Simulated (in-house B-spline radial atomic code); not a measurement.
A run on Tb (an excited or competing configuration) that did not converge. Method: scalar-relativistic (X2C) LC-wPBE, spin-polarised, spherical fractional occupations, Fermi nucleus of rms radius 5.06 fm; computed with an all-electron radial atomic-structure program (B-spline basis).

Command:
```bash
python run_scf.py task.json out
```
Settings (nuclear radius in fm, mass in u):
```
Z                65
configuration    [Kr] 4d10 4f10 5s2 5p5 6s2
hamiltonian      x2c
method           lc_wpbe
spin_polarised   True
nucleus          fermi
rms_radius       5.06
atomic_mass      158.92535
speed_of_light   137.035999084
```

First and last ten iterations of the last attempt (damped for 15 steps, keeping 80 % of the old Fock matrix, then DIIS):
```
 iter        energy (Eh)    residual
    1      -11656.662522    7.42e-01
    2      -11662.163706    1.40e+00
    3      -11684.087860    8.64e-01
    4      -11695.931533    5.23e-01
    5      -11701.889262    3.19e-01
    6      -11704.660355    2.15e-01
    7      -11705.863253    1.41e-01
    8      -11706.371471    9.78e-02
    9      -11706.597252    7.28e-02
   10      -11706.709703    5.67e-02
  111      -11706.847924    1.72e-02
  112      -11706.846237    1.80e-02
  113      -11703.418931    1.71e-01
  114      -11703.427995    1.70e-01
  115      -11703.434112    1.71e-01
  116      -11703.432936    1.71e-01
  117      -11703.385767    1.73e-01
  118      -11703.420736    1.72e-01
  119      -11703.432258    1.71e-01
  120      -11703.437971    1.71e-01
 not converged after 120 iterations
```

The smallest residual met was 6.6e-03; the threshold is about 6e-07. No energy from this run should be used. Time taken, with all properties: 66 s on 1 thread of Arm Neoverse V2, with other jobs on the host.
